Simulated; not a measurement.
Reaction (formal exchange of groups at the Se–C bond): `CC(F)(F)[SeH]` + BH₃ → `B[SeH]` + `CC(F)F`

Calculated with an electronic-structure code (gas phase, PBE0-D4/def2-TZVP geometries, no zero-point term in ΔE). CCSD(T)/CBS adds triple-zeta CCSD(T) − MP2 to the extrapolated MP2 energy (def2 sets, frozen cores). This one scheme is used for every species. Functionals use def2-TZVPP. For Se outer-core shells are correlated without core-valence functions, which leaves a few kJ/mol of doubt a bond. Scalar relativity is left out up to krypton. Each species was taken in one conformer, which may not be the lowest.

`CC(F)(F)[SeH]`:

Cartesian coordinates in Å:
```
C 0.008 -0.803 -0.567
C 0.469 0.284 0.358
F 1.743 0.641 0.063
F 0.478 -0.173 1.631
Se -0.569 1.963 0.255
H -1.014 -1.093 -0.324
H 0.666 -1.666 -0.444
H 0.046 -0.454 -1.598
H -1.825 1.300 0.626
```

BH₃:

Z-matrix (Å, degrees):
```
B
H 1 1.193
H 1 1.193 2 120.0
H 1 1.193 2 120.0 3 180.0
```

`B[SeH]`:

Cartesian coordinates in Å:
```
B 0.422 0.471 0.085
Se -0.471 -1.129 0.584
H 0.157 1.030 -0.931
H 1.248 0.861 0.848
H -1.355 -1.233 -0.586
```

`CC(F)F`:

```xyz
8

C    -0.124    0.029   -0.775
C     0.087    0.045    0.707
F     1.393   -0.198    1.001
F    -0.643   -0.940    1.298
H     0.173   -0.942   -1.174
H     0.477    0.810   -1.243
H    -1.176    0.206   -1.001
H    -0.188    0.990    1.187
```

| level | ΔE (kcal/mol) | difference from CCSD(T)/CBS |
| --- | --- | --- |
| LDA (SPW92) | -38.9 | -2.0 |
| PBE-D4 | -37.6 | -0.7 |
| PBE0-D4 | -37.9 | -1.0 |
| BHLYP-D4 | -36.5 | 0.4 |
| ωB97M-V | -35.7 | 1.2 |
| B2PLYP | -37.4 | -0.5 |
| PBE | -38.5 | -1.6 |
| r2SCAN | -37.5 | -0.6 |
| PBE0 | -38.8 | -1.9 |
| BHLYP | -37.8 | -0.9 |
| CAM-B3LYP | -37.1 | -0.2 |
| HF/def2-SVP | -39.6 | -2.7 |
| CCSD/def2-SVP | -39.4 | -2.5 |
| MP2/def2-TZVPP | -37.0 | -0.1 |
| MP2/def2-QZVPP | -36.8 | 0.1 |
| HF/CBS(def2) | -37.0 | -0.1 |
| CCSD(T)/CBS | -36.9 | 0 |

Largest T1 diagnostic among the species: 0.013.

From r2SCAN to r2SCAN0 (25 % exact exchange), in def2-TZVPP and without D4, ΔE moves by −0.7 kcal/mol. Leaving LDA and LC-ωPBE aside and taking each functional with its dispersion term where it has one, the values, not all of them listed here, spread over 3.1 kcal/mol, from PBE-QIDH to BLYP-D4. The D4 term adds +1.6 kcal/mol with B3LYP and +0.9 kcal/mol with PBE0; it sums over pairs of atoms, weighted by their polarisabilities, and B3LYP, whose exchange is more repulsive, gets the larger term.

B3LYP here is the variant with VWN-RPA as its local correlation; programs differ in this.

CCSD(T)/CBS has its own doubt, a few kJ/mol and more with outer-core shells, so smaller differences from it don't rank the levels.

Wall times of runs on species here (4 to 9 atoms): BLYP-D4/def2-TZVPP single point (4 runs), 0.55 to 1.8 s each on 2 to 4 threads; LC-wPBE/def2-TZVPP single point, 1.6 s on 4 threads; CCSD(T)/def2-SVP single point (4 runs), 0.3 to 4.5 s each on 2 to 4 threads; wB97M-V/def2-TZVPP single point (4 runs), 1.5 to 9 s each on 2 to 4 threads; CCSD(T)/def2-TZVPP single point (4 runs), 0.85 to 83 s each on 2 to 4 threads; CCSD(T)/def2-QZVPP single point (2 runs), 4.6 s to 3.2 min each on 2 threads. The processor was Intel Xeon Platinum 8581C (where recorded). Some hosts were shared, so the times are rough. The program was a development build.
